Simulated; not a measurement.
Results of a calculation; reference values are marked as such.
Ne3+, configuration [He] 2s2 2p3.

Level of theory: scalar-relativistic Kohn-Sham, revPBE, spin-unpolarised, spherical densities, point nucleus (a radial shooting solver on a logarithmic mesh with Libxc functionals).

Energy parts (hartree):
| part | energy |
|---|---|
| total | -124.19594 |
| kinetic | 124.26700 |
| electron-nucleus | -281.40968 |
| Hartree | 43.36032 |
| exchange-correlation | -10.41358 |

Orbitals (lengths in bohr, moments of r in powers of bohr; r(90%) holds 90 % of the orbital's charge):
orbital  occ.  eigenvalue (hartree)  r(90%)  <1/r>
1s          2             -33.62186   0.282  9.640
2s          2              -3.80097    1.24  1.834
2p          3              -2.95767    1.25  1.731

The highest occupied level is 2p at -80.482 eV. The density falls to 0.001 e/bohr^3 at r = 2.18 bohr. For comparison, the ionisation energy in NIST's Atomic Spectra Database is 97.190 eV (semi-empirical). In exact Kohn-Sham theory the highest level is minus the ionisation energy, but local and semilocal functionals leave it too shallow, through self-interaction and a potential that decays too fast; potentials with the right tail come closer.

Beside tabulated values, note that spin-unpolarised runs miss the spin-polarisation part of the exchange energy of open shells.

Cost: the run behind this took 0.05 s on one thread (processor not recorded).
